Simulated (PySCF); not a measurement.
NMR parameters of W(NH3)(CO)5

W(NH3)(CO)5, C5H3NO5W, point group C1.

Geometry:
```csv
atom,x (Å),y (Å),z (Å)
W1,0.001,-0.003,-0.323
N2,-0.010,-0.010,2.021
H3,-0.745,-0.609,2.393
H4,-0.163,0.918,2.413
H5,0.869,-0.351,2.409
C6,0.007,-0.009,-2.316
O7,0.011,-0.013,-3.468
C8,2.061,0.003,-0.352
O9,3.207,0.007,-0.406
C10,-2.058,0.001,-0.360
O11,-3.204,0.004,-0.419
C12,0.000,2.056,-0.367
O13,-0.001,3.201,-0.429
C14,-0.001,-2.063,-0.348
O15,-0.007,-3.209,-0.404
```

GIAO calculations in PySCF on the PBE0-D3(BJ)/def2-SVP structure: isolated species, scalar relativity only through the core potential, equivalent atoms averaged; basis pcSseg-1 (def2-TZVP on W).

Q: Give the isotropic shieldings (ppm) with KT2, PBE0.

A: 
| atoms | environment | KT2 | PBE0 |
| --- | --- | --- | --- |
| O7 | oxygen bonded to C | -66.9 | -80.2 |
| O9/O11/O13/O15 | oxygen bonded to C | -55.0 | -73.6 |
| N2 | nitrogen bonded to W, 3 H | 269.3 | 276.0 |
| C6 | carbon bonded to O, W | -14.1 | -35.5 |
| C8/C10/C12/C14 | carbon bonded to O, W | -6.1 | -27.7 |
| H3/H4/H5 | hydrogen on a nitrogen bonded to W | 29.86 | 30.02 |
| HOMO–LUMO gap (eV) | – | 2.58 | 4.14 |

Q: And the chemical shifts, against references computed in the same way?

A: 
```json
{"atoms": "O7", "nucleus, reference": "¹⁷O, H2O", "KT2": "397.6", "PBE0": "414.8"}
{"atoms": "O9/O11/O13/O15", "nucleus, reference": "¹⁷O, H2O", "KT2": "385.6", "PBE0": "408.1"}
{"atoms": "N2", "nucleus, reference": "¹⁵N, NH3", "KT2": "-5.0", "PBE0": "-10.4"}
{"atoms": "C6", "nucleus, reference": "¹³C, TMS", "KT2": "197.3", "PBE0": "219.9"}
{"atoms": "C8/C10/C12/C14", "nucleus, reference": "¹³C, TMS", "KT2": "189.3", "PBE0": "212.1"}
{"atoms": "H3/H4/H5", "nucleus, reference": "¹H, TMS", "KT2": "1.32", "PBE0": "1.25"}
```

Q: Which part of the shielding of O7 depends on the functional?

A: Diamagnetic: KT2 402, PBE0 401 ppm; paramagnetic: KT2 -469, PBE0 -481 ppm. The diamagnetic part, set mainly by inner electrons, hardly moves; the paramagnetic part goes with low-lying magnetically allowed excitations and carries the spread.

W is described by an effective core potential, so it has no shielding of its own here; spin–orbit effects on the atoms bonded to it, which can be large, are absent, and the values of these neighbours are rough. Unscaled 17O shifts of doubly bonded oxygen tend to come out too high, by tens of ppm or more. Experimental scales use liquid or dissolved standards, which lie at an offset from isolated NH3 (liquid NH3: subtract about 20 ppm) and H2O (liquid H2O: subtract about 36 ppm).

Wall times with 15 atoms in the input: KT2/pcSseg-1 W:def2-TZVP NMR shielding, 75 s; PBE0/pcSseg-1 W:def2-TZVP NMR shielding, 78 s. They ran on one thread of Arm Neoverse V1. The times give a sense of scale, and aren't a controlled comparison. The hosts were shared with other jobs.
